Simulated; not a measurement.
Reactions of C₈H₁₈ (`CCCC(CC)CC`).

Isolated molecules relaxed with PBE0-D4/def2-TZVP; ΔE leaves out vibrations. CBS: MP2 limit from def2 TZ/QZ plus the TZ coupled-cluster correction, frozen cores. DFT in def2-TZVPP. Elements past krypton have def2 core potentials. For Se, Sn, Te outer-core shells are correlated without core-valence functions, which leaves a few kJ/mol of doubt a bond. Scalar relativity is left out up to krypton. One conformer a species, not always the lowest.

```json
{"reaction": "`CCCC(CC)CC` + `[OH][Al]([F])[F]` → `CC[O][Al]([F])[F]` + `CCC(C)CC`", "HF/CBS(def2) (kJ/mol)": "26", "PBE0-D4 (kJ/mol)": "43", "CCSD(T)/CBS(def2) (kJ/mol)": "49"}
{"reaction": "`CCCC(CC)CC` + `COB(N)O` → `COB(N)OC` + `CCC(CC)CC`", "HF/CBS(def2) (kJ/mol)": "44", "PBE0-D4 (kJ/mol)": "55", "CCSD(T)/CBS(def2) (kJ/mol)": "58"}
{"reaction": "`CCCC(CC)CC` + `OB(O)[TeH]` → `CC[Te]B(O)O` + `CCCCCC`", "HF/CBS(def2) (kJ/mol)": "-5", "PBE0-D4 (kJ/mol)": "-8", "CCSD(T)/CBS(def2) (kJ/mol)": "-11"}
{"reaction": "`CCCC(CC)CC` + `C[NH][AlH][NH2]` → `C[N](C)[AlH][NH2]` + `CCCC(C)CC`", "HF/CBS(def2) (kJ/mol)": "21", "PBE0-D4 (kJ/mol)": "22", "CCSD(T)/CBS(def2) (kJ/mol)": "26"}
{"reaction": "`CCCC(CC)CC` + `C1OC[Se]1` → `CC1OC[Se]1` + `CCCC(C)CC`", "HF/CBS(def2) (kJ/mol)": "-31", "PBE0-D4 (kJ/mol)": "-30", "CCSD(T)/CBS(def2) (kJ/mol)": "-30"}
{"reaction": "`CCCC(CC)CC` + `BNB` → `BN(B)CC` + `CCCCCC`", "HF/CBS(def2) (kJ/mol)": "23", "PBE0-D4 (kJ/mol)": "26", "CCSD(T)/CBS(def2) (kJ/mol)": "28"}
{"reaction": "`CCCC(CC)CC` + `COC(=O)O` → `CCCOC(=O)OC` + `CCCCC`", "HF/CBS(def2) (kJ/mol)": "4", "PBE0-D4 (kJ/mol)": "30", "CCSD(T)/CBS(def2) (kJ/mol)": "33"}
{"reaction": "`CCCC(CC)CC` + `C[CH2][SnH3]` → `C[CH](C)[SnH3]` + `CCC(CC)CC`", "HF/CBS(def2) (kJ/mol)": "7", "PBE0-D4 (kJ/mol)": "3", "CCSD(T)/CBS(def2) (kJ/mol)": "2"}
{"reaction": "`CCCC(CC)CC` + `CCCCS` → `CCCCCCCS` + `CCCCC`", "HF/CBS(def2) (kJ/mol)": "-3", "PBE0-D4 (kJ/mol)": "2", "CCSD(T)/CBS(def2) (kJ/mol)": "5"}
```

Largest T1 diagnostic: 0.014, for `COC(=O)O`.

Wall-clock times of runs on species here (5 to 26 atoms): PBE0-D4/def2-TZVPP single point (24 runs), 0.85 to 10 s each on 2 to 8 threads, plus one NVIDIA H100 GPU for 9 of the runs; PBE0-D4/def2-TZVP vibrational analysis (15 runs), 24 s to 4.7 min each on 2 to 8 threads. They ran on various AMD EPYC, Arm Neoverse and Intel Xeon processors (where recorded). Some hosts and some GPUs were shared, so the times are rough. The program was a development build.
